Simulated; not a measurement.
Born–Oppenheimer molecular dynamics of C$_{3}$H$_{10}$FNSi (16 atoms, charge 0, multiplicity 1). It starts from a relaxed structure.

Method: RKS BLYP-D4/6-31G.

```yaml
ensemble: NVE (velocity Verlet)
time_step: 0.5 fs
steps_asked: 100
starting_velocities_drawn_for: 300 K
seed: 990017
```

First frame:

```xyz
16
Properties=species:S:1:pos:R:3
C 0.013 -1.085 1.277
C 0.624 -0.186 0.171
C 1.428 -0.985 -0.852
F 0.488 -1.769 -1.681
Si -0.769 0.846 -0.730
N -1.412 2.135 0.316
H 0.800 -1.592 1.865
H -0.626 -1.860 0.823
H -0.603 -0.491 1.973
H 1.312 0.552 0.632
H 1.992 -0.335 -1.541
H 2.108 -1.720 -0.386
H -0.160 1.403 -2.006
H -1.959 -0.024 -1.044
H -2.375 2.133 0.636
H -0.883 2.957 0.592
```

Problem. What does the run give?

Solution. All steps were run.

```yaml
steps_done: 100
time_covered: 50 fs
mean_temperature_over_the_second_half: 139 K
spread_of_the_potential_energy_over_the_second_half: 3.8 meV per atom
mean_potential_energy_of_the_second_half_above_the_start: 18.3 meV per atom
```

The conserved energy stayed within 0.28 meV per atom of its start (net change 0.16 meV per atom), so the integration is sound. A run of 0.05 ps of so small a system gives no equilibrium averages. Limits of this set-up: no polarisation functions.

Problem. What happens to the structure?

Solution. The same pairs are bonded in the first frame and the last. Pairs count as bonded within 1.25 times the sum of covalent radii (0.12 Å more for H–H). Another seed would give other details.

Problem. How do temperature and energy run in time?

Solution. 
```json
{"time (fs)": "0", "T (K)": "300", "potential energy less start (eV)": "0.000", "conserved less start (meV/atom)": "0.00"}
{"time (fs)": "1.5", "T (K)": "224", "potential energy less start (eV)": "0.141", "conserved less start (meV/atom)": "0.17"}
{"time (fs)": "3", "T (K)": "150", "potential energy less start (eV)": "0.275", "conserved less start (meV/atom)": "0.27"}
{"time (fs)": "4.5", "T (K)": "184", "potential energy less start (eV)": "0.211", "conserved less start (meV/atom)": "0.11"}
{"time (fs)": "6", "T (K)": "166", "potential energy less start (eV)": "0.243", "conserved less start (meV/atom)": "0.08"}
{"time (fs)": "7.5", "T (K)": "83", "potential energy less start (eV)": "0.397", "conserved less start (meV/atom)": "0.27"}
{"time (fs)": "9", "T (K)": "107", "potential energy less start (eV)": "0.353", "conserved less start (meV/atom)": "0.16"}
{"time (fs)": "10.5", "T (K)": "147", "potential energy less start (eV)": "0.279", "conserved less start (meV/atom)": "0.09"}
{"time (fs)": "12", "T (K)": "122", "potential energy less start (eV)": "0.326", "conserved less start (meV/atom)": "0.19"}
{"time (fs)": "13.5", "T (K)": "127", "potential energy less start (eV)": "0.317", "conserved less start (meV/atom)": "0.21"}
{"time (fs)": "15", "T (K)": "177", "potential energy less start (eV)": "0.224", "conserved less start (meV/atom)": "0.11"}
{"time (fs)": "16.5", "T (K)": "191", "potential energy less start (eV)": "0.200", "conserved less start (meV/atom)": "0.15"}
{"time (fs)": "18", "T (K)": "185", "potential energy less start (eV)": "0.210", "conserved less start (meV/atom)": "0.13"}
{"time (fs)": "19.5", "T (K)": "161", "potential energy less start (eV)": "0.255", "conserved less start (meV/atom)": "0.19"}
{"time (fs)": "21", "T (K)": "160", "potential energy less start (eV)": "0.256", "conserved less start (meV/atom)": "0.17"}
{"time (fs)": "22.5", "T (K)": "175", "potential energy less start (eV)": "0.229", "conserved less start (meV/atom)": "0.13"}
{"time (fs)": "24", "T (K)": "150", "potential energy less start (eV)": "0.273", "conserved less start (meV/atom)": "0.13"}
{"time (fs)": "25.5", "T (K)": "104", "potential energy less start (eV)": "0.358", "conserved less start (meV/atom)": "0.22"}
{"time (fs)": "27", "T (K)": "123", "potential energy less start (eV)": "0.322", "conserved less start (meV/atom)": "0.16"}
{"time (fs)": "28.5", "T (K)": "144", "potential energy less start (eV)": "0.284", "conserved less start (meV/atom)": "0.07"}
{"time (fs)": "30", "T (K)": "93", "potential energy less start (eV)": "0.378", "conserved less start (meV/atom)": "0.24"}
{"time (fs)": "31.5", "T (K)": "115", "potential energy less start (eV)": "0.338", "conserved less start (meV/atom)": "0.21"}
{"time (fs)": "33", "T (K)": "186", "potential energy less start (eV)": "0.207", "conserved less start (meV/atom)": "0.06"}
{"time (fs)": "34.5", "T (K)": "157", "potential energy less start (eV)": "0.261", "conserved less start (meV/atom)": "0.14"}
{"time (fs)": "36", "T (K)": "119", "potential energy less start (eV)": "0.333", "conserved less start (meV/atom)": "0.28"}
{"time (fs)": "37.5", "T (K)": "189", "potential energy less start (eV)": "0.202", "conserved less start (meV/atom)": "0.09"}
{"time (fs)": "39", "T (K)": "203", "potential energy less start (eV)": "0.176", "conserved less start (meV/atom)": "0.08"}
{"time (fs)": "40.5", "T (K)": "137", "potential energy less start (eV)": "0.299", "conserved less start (meV/atom)": "0.24"}
{"time (fs)": "42", "T (K)": "147", "potential energy less start (eV)": "0.279", "conserved less start (meV/atom)": "0.19"}
{"time (fs)": "43.5", "T (K)": "187", "potential energy less start (eV)": "0.206", "conserved less start (meV/atom)": "0.05"}
{"time (fs)": "45", "T (K)": "124", "potential energy less start (eV)": "0.321", "conserved less start (meV/atom)": "0.19"}
{"time (fs)": "46.5", "T (K)": "92", "potential energy less start (eV)": "0.379", "conserved less start (meV/atom)": "0.22"}
{"time (fs)": "48", "T (K)": "124", "potential energy less start (eV)": "0.320", "conserved less start (meV/atom)": "0.12"}
{"time (fs)": "49.5", "T (K)": "121", "potential energy less start (eV)": "0.326", "conserved less start (meV/atom)": "0.15"}
```

The run took 11 min on 1 thread of Arm Neoverse N1 (shared host), peak memory 0.12 GiB.
